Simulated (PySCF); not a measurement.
Someone meant to run PySCF with HF/6-31G* on F2O, singlet, at a GFN2-xTB geometry.

Input for PySCF:
```python
from pyscf import gto, scf

mol = gto.Mole()
mol.atom = '''
F 
O  1 1.366064
F  2 1.366064 1 105.959424
'''
mol.basis = '6-31g*'
mol.charge = 0
mol.spin = 0
mol.verbose = 4
mol.build()

mf = scf.RHF(mol)
mf.max_cycle = 4
mf.kernel()
```

What the program printed (banner, timings and long lists left out):

```
[INPUT] num. atoms = 3
[INPUT] num. electrons = 26
[INPUT] charge = 0
[INPUT] spin (= nelec alpha-beta = 2S) = 0
[INPUT] symmetry False subgroup None
[INPUT] Mole.unit = angstrom
[INPUT] Symbol           X                Y                Z      unit          X                Y                Z       unit  Magmom
[INPUT]  1 F      0.000000000000   0.000000000000   0.000000000000 AA    0.000000000000   0.000000000000   0.000000000000 Bohr   0.0
[INPUT]  2 O      1.366064000000   0.000000000000   0.000000000000 AA    2.581486828628   0.000000000000   0.000000000000 Bohr   0.0
[INPUT]  3 F      1.741672225169   0.000000000000   1.313411326768 AA    3.291283504331   0.000000000000   2.481987696492 Bohr   0.0

nuclear repulsion = 75.4313483308785
number of shells = 18
number of NR pGTOs = 81
number of NR cGTOs = 42
basis = 6-31g*
ecp = {}

******** <class 'pyscf.scf.hf.RHF'> ********
method = RHF
initial guess = minao
damping factor = 0
level_shift factor = 0
DIIS = <class 'pyscf.scf.diis.CDIIS'>
diis_start_cycle = 1
diis_space = 8
diis_damp = 0
SCF conv_tol = 1e-09
SCF conv_tol_grad = None
SCF max_cycles = 4
direct_scf = True
direct_scf_tol = 1e-13
Set gradient conv threshold to 3.16228e-05
Initial guess from minao.
init E= -273.486769676139
  HOMO = -0.315746032283311  LUMO = -0.0366148984082693  gap/eV = 7.59555
cycle= 1 E= -273.354341583248  delta_E= 0.132  |g|= 0.676  |ddm|= 1.93
  HOMO = -0.616065687747511  LUMO = 0.0665464533107372  gap/eV = 18.57482
cycle= 2 E= -273.402327556073  delta_E= -0.048  |g|= 0.516  |ddm|= 0.61
  HOMO = -0.569444595753851  LUMO = 0.151666388757713  gap/eV = 19.62243
cycle= 3 E= -273.445444361095  delta_E= -0.0431  |g|= 0.0611  |ddm|= 0.275
  HOMO = -0.559840215067325  LUMO = 0.174837331164476  gap/eV = 19.99159
cycle= 4 E= -273.446725153633  delta_E= -0.00128  |g|= 0.0247  |ddm|= 0.0602
SCF not converged.
SCF energy = -273.446725153633
```

Task: Find the mistake and give the fix.

Result: max_cycle is too small for the SCF. The run doesn't converge: `SCF not converged.`. Mend: leave the default of 50.
```diff
 mf = scf.RHF(mol)
-mf.max_cycle = 4
 mf.kernel()
```
The mended run converges to -273.44704 Eh.
